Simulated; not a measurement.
The same path of CF3 + GeH4O (10 atoms, charge 0, multiplicity 2) was run 3 times with different band settings. Lost on the way: Ge1–H2. Made: H2–C7.

These are results of UKS PBE/def2-SVP, not measurements.

Relaxed end points:

```xyz
10
Properties=species:S:1:pos:R:3
Ge 0.019 -0.059 -0.260
H 0.138 0.000 1.300
H 1.414 -0.005 -0.922
H -0.884 1.112 -0.750
O -0.650 -1.648 -0.793
H -1.567 -1.758 -0.482
C 0.063 0.067 3.809
F -0.696 -0.971 4.145
F 1.282 -0.041 4.327
F -0.510 1.214 4.161
```

```xyz
10
Properties=species:S:1:pos:R:3
Ge 0.003 -0.074 -0.467
H 0.189 0.118 2.607
H 1.401 -0.070 -1.165
H -0.928 1.060 -1.044
O -0.669 -1.691 -0.928
H -1.627 -1.734 -0.742
C 0.092 0.086 3.720
F -0.639 -0.981 4.091
F 1.305 -0.002 4.293
F -0.517 1.199 4.168
```

Common settings: optimiser quadratic models (default); start path through a guess of the saddle point; force threshold 0.05 eV/Å; iteration limit 60; end points relaxed.

| run | movable images | climbing image | spring |
| --- | --- | --- | --- |
| 1 | 5 | yes | 5.0 eV/Å² |
| 2 | 5 | yes | 2.0 to 10.0 eV/Å², energy-weighted |
| 3 | 4 | no | 5.0 eV/Å² |

(1) What does each run give, and how far can it be trusted?

Answers

(1) Run 1: converged after 17 iterations, highest image 0.001 eV above the first end. The top lies less than 8 meV above the higher end, about what the thresholds resolve: that end is a shoulder or a very shallow well. A vibrational analysis at the climbing image gives no mode beyond 40i cm⁻¹: the surface is too flat there to confirm a saddle point.
Run 2: converged after 23 iterations, highest image 0.001 eV above the first end. The top lies less than 8 meV above the higher end, about what the thresholds resolve: that end is a shoulder or a very shallow well. Another band between the same ends (5 images) ends at a top of the same energy, where a vibrational analysis finds no clearly imaginary modes.
Run 3: converged after 8 iterations, highest image 0.001 eV above the first end. The top lies less than 8 meV above the higher end, about what the thresholds resolve: that end is a shoulder or a very shallow well. No image climbed, so the highest image needn't sit at the top of the path.

Wall time of the runs: PBE/def2-SVP relaxation (2 runs, 10 atoms), 20 s each; PBE/def2-SVP vibrational analysis, 1.7 min; PBE/def2-SVP path search (3 runs, 10 atoms), 2 to 6.2 min each. They ran on 4 threads of Arm Neoverse N1. Launch command: `dft run input.yaml --threads 4 --pin off --max-ram 5120MiB --backend cpu --events-out ev --progress --plain --runs-dir out`. This isn't a like-for-like benchmark. The hosts were shared with other jobs. The program was a development build.
